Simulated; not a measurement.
Program: an electronic-structure code.

The input (input.yaml):

```yaml
crystal:
  periodic: [false, false, false]
  atoms:
    - { symbol: Zn, position_ang: [-0.030193, 0.0, 0.131782] }
    - { symbol: Cl, position_ang: [0.522306, 0.0, 2.205362] }
    - { symbol: Cl, position_ang: [0.140253, 0.0, -1.972341] }
    - { symbol: Br, position_ang: [-2.722917, 0.0, 0.886546] }
    - { symbol: H, position_ang: [-1.955151, 0.0, 2.105451] }
basis:
  gaussian: { orbitals: def2-SVP }
hamiltonian:
  xc: pbe0
  dispersion: d4
neb:
  order_check: false
  images: 7
  f_tol: 0.05
  max_iterations: 8
  spring: { min: 2.0, max: 10.0 }
  final_atoms:
    - { symbol: Zn, position_ang: [-0.88868352, 5.474e-05, -0.24516139] }
    - { symbol: Cl, position_ang: [0.21928197, -0.00019248, 2.16275282] }
    - { symbol: Cl, position_ang: [0.64456395, 6.246e-05, -1.69991146] }
    - { symbol: Br, position_ang: [-2.97995619, -0.00031338, 0.65047859] }
    - { symbol: H, position_ang: [-1.04090821, 0.00038865, 2.48864144] }
  initial_path:
    images:
      - { positions_ang: [[-0.030193, 0.0, 0.131782], [0.522306, 0.0, 2.205362], [0.140253, 0.0, -1.972341], [-2.722917, 0.0, 0.886546], [-1.955151, 0.0, 2.105451]] }
      - { positions_ang: [[-0.0215725, 0.0, 0.10013739], [0.38864873, 0.0, 2.30280908], [0.1098538, 0.0, -2.03794334], [-2.68777753, 0.0, 0.87649207], [-1.83485451, 0.0, 2.11530479]] }
      - { positions_ang: [[-0.01295199, 0.0, 0.06849279], [0.25499147, 0.0, 2.40025615], [0.07945461, 0.0, -2.10354567], [-2.65263806, 0.0, 0.86643815], [-1.71455802, 0.0, 2.12515858]] }
      - { positions_ang: [[-0.00433149, 0.0, 0.03684818], [0.1213342, 0.0, 2.49770323], [0.04905541, 0.0, -2.16914801], [-2.61749859, 0.0, 0.85638422], [-1.59426153, 0.0, 2.13501238]] }
      - { positions_ang: [[0.00428901, 0.0, 0.00520358], [-0.01232307, 0.0, 2.5951503], [0.01865622, 0.0, -2.23475035], [-2.58235912, 0.0, 0.8463303], [-1.47396504, 0.0, 2.14486617]] }
      - { positions_ang: [[-0.21895412, 1.369e-05, -0.05738766], [0.04557819, -4.812e-05, 2.48705093], [0.17513315, 1.562e-05, -2.10104063], [-2.68175839, -7.834e-05, 0.79736737], [-1.36570084, 9.716e-05, 2.23080999]] }
      - { positions_ang: [[-0.44219725, 2.737e-05, -0.11997891], [0.10347945, -9.624e-05, 2.37895156], [0.33161009, 3.123e-05, -1.96733091], [-2.78115765, -0.00015669, 0.74840444], [-1.25743663, 0.00019433, 2.3167538]] }
      - { positions_ang: [[-0.66544038, 4.106e-05, -0.18257015], [0.16138071, -0.00014436, 2.27085219], [0.48808702, 4.685e-05, -1.83362118], [-2.88055692, -0.00023503, 0.69944152], [-1.14917242, 0.00029149, 2.40269762]] }
      - { positions_ang: [[-0.88868352, 5.474e-05, -0.24516139], [0.21928197, -0.00019248, 2.16275282], [0.64456395, 6.246e-05, -1.69991146], [-2.97995619, -0.00031338, 0.65047859], [-1.04090821, 0.00038865, 2.48864144]] }
  n_images: 5
```

Run as:

```bash
$ dft run input.yaml --threads 2 --pin off --max-ram 3072MiB --backend cpu --events-out ev --progress --plain --runs-dir out
```

Q: What happens when this is run?

A: The input was rejected before any iteration.

```
Error: YAML parse error: error: line 37 column 3: unknown field `n_images`, expected one of images, spring, climbing, order_check, relax_end_points, f_tol, exx_force_gate, max_iterations, max_displacement, density_extrapolation, optimiser, initial_path, freeze_fraction, magnetization_jump, magnetization_bend, levels_near_fermi, parallel_images, constraints, final_atoms
  --> <input>:37:3
   |
35 |       - { positions_ang: [[-0.66544038, 4.106e-05, -0.18257015], [0…
36 |       - { positions_ang: [[-0.88868352, 5.474e-05, -0.24516139], [0…
37 |   n_images: 5
   |   ^ unknown field `n_images`, expected one of images, spring, climbing, order_check, relax_end_points, f_tol, exx_force_gate, max_iterations, max_displacement, density_extrapolation, optimiser, initial_path, freeze_fraction, magnetization_jump, magnetization_bend, levels_near_fermi, parallel_images, constraints, final_atoms
```

Timing: the PBE0-D4/def2-SVP path search behind this (5 atoms in its input) lasted 0.02 s of wall time on 2 threads of AMD EPYC 9R45 (Zen 5). The host was shared with other jobs. The program was a development build.
